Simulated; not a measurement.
System: MgSiH4, charge 0, singlet. MgSiH4 (SMILES [MgH][SiH3]).
B3LYP-D3(BJ)/def2-TZVP minimum from the program:
```
Si
H 1 1.4913
H 1 1.4913 2 105.72
H 1 1.4913 2 105.72 3 -111.81
Mg 1 2.5809 2 113.01 4 -124.10
H 5 1.7018 4 156.55 1 -180.00
```
Charge 0, spin multiplicity 1.

Total energies in hartree. Radicals and triplets start from unrestricted determinants; spin-orbit coupling is neglected. Correlated methods leave the cores frozen. No relativity. Where a partner has so few electrons that a lower coupled-cluster level is exact, that level stands in.

| species | HF/def2-TZVPP | CCSD(T)/def2-TZVPP | HF/def2-QZVPP | CCSD(T)/def2-QZVPP | CCSDT(Q)/def2-TZVPP |
|---|---|---|---|---|---|
| 1: MgSiH4 (SMILES [MgH][SiH3]) | -490.84911 | -491.06853 | -490.86663 | -491.09674 | -491.06977 |
| 2: Mg (singlet) | -199.60663 | -199.63935 | -199.61449 | -199.64829 | -199.63935 |
| 3: H (doublet) | -0.49981 | -0.49981 | -0.49998 | -0.49998 | -0.49981 |
| 4: Si (triplet) | -288.85084 | -288.92770 | -288.85873 | -288.93839 | -288.92853 |

Task: Work out the atomisation energy (electronic, to ground-state atoms) in kcal/mol: take Hartree-Fock from def2-QZVPP, extrapolate the CCSD(T) correlation energy as X^-3 (X = 3, 4), and add CCSDT(Q) - CCSD(T) in def2-TZVPP. 1 hartree = 627.51 kcal/mol.

Result: 
Species 1: correlation (64·(-0.23011) - 27·(-0.21942))/37 = -0.23791; step -0.00124; E1 = -490.86663 + (-0.23791) + (-0.00124) = -491.10578
Species 2: correlation (64·(-0.03380) - 27·(-0.03272))/37 = -0.03459; step +0.00000; E2 = -199.61449 + (-0.03459) + (+0.00000) = -199.64908
Species 3: correlation (64·(0.00000) - 27·(0.00000))/37 = 0.00000; step +0.00000; E3 = -0.49998 + (0.00000) + (+0.00000) = -0.49998
Species 4: correlation (64·(-0.07966) - 27·(-0.07686))/37 = -0.08170; step -0.00083; E4 = -288.85873 + (-0.08170) + (-0.00083) = -288.94126
-1·E1 +1·E2 +4·E3 +1·E4 = 0.51552 hartree = 323.5 kcal/mol.
